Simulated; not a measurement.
Species: Re4+. Configuration: [Xe] 4f14 5d3. Method: scalar-relativistic Kohn-Sham, PBE, spin-polarised, spherical densities, point nucleus; open shells are filled with parallel spins first (spin-orbit coupling, left out, can overturn this in heavy ions); computed with a radial shooting solver on a logarithmic mesh with Libxc functionals.

Local quantities along the radius. ELF = 1/(1 + alpha^2) is the electron localisation function; alpha = (tau - tau_W)/tau_unif compares the Pauli kinetic energy density with that of the uniform gas (summed over spins); 4 pi r^2 rho is in e/bohr. tau is taken from the large components.

r (bohr),ELF,alpha,4 pi r^2 rho
0.00104,0.999,0.02326,8.714
0.001398,0.999,0.02506,13.54
0.00188,0.999,0.02800,20.65
0.002527,0.999,0.03277,30.71
0.003398,0.998,0.04066,44.15
0.004568,0.997,0.05433,60.69
0.006142,0.994,0.07977,78.58
0.008258,0.983,0.1316,94.14
0.0111,0.942,0.2482,102.4
0.01493,0.784,0.5250,100.6
0.02007,0.467,1.068,93.02
0.02698,0.332,1.418,93.23
0.03628,0.507,0.9855,111.7
0.04877,0.723,0.6187,135.2
0.06557,0.681,0.6838,133.2
0.08816,0.391,1.247,110.4
0.1185,0.440,1.128,112.9
0.1594,0.711,0.6383,126.9
0.2142,0.554,0.8967,94.33
0.288,0.277,1.617,65.77
0.3842,0.639,0.7509,77.82
0.5165,0.675,0.6934,64.67
0.6945,0.392,1.246,32.98
0.9337,0.424,1.165,19.00
1.255,0.634,0.7599,11.68
1.688,0.487,1.026,4.709
2.269,0.177,2.154,1.163
3.051,0.027,5.956,0.1697
4.102,0.001,28.90,0.01086
5.514,0.000,350.4,0.0001864

On this mesh the ELF has minima near r = 0.027, 0.10, 0.29, 0.81 bohr, which separate the shells, and maxima near 0.056 (0.74), 0.16 (0.71), 0.45 (0.71), 1.3 (0.63).

Self-consistent cycle (total energy in hartree, residual of the potential): 1: -16649.33325, 2e+01; 2: -16680.96717, 1e+01; 3: -16688.60828, 1e+00; 4: -16688.55103, 2e+00; 5: -16688.90687, 2e-01; 6: -16688.91635, 6e-02; 7: -16688.91654, 4e-02; 8: -16688.91674, 5e-03; 9: -16688.91676, 3e-04; 10: -16688.91676, 1e-04; 11: -16688.91676, 2e-05; 12: -16688.91676, 2e-06; 13: -16688.91676, 4e-08; 14: -16688.91676, 2e-08; 15: -16688.91676, 2e-09.

Time and hardware: the calculation behind this needed 0.32 s on one thread (processor not recorded).
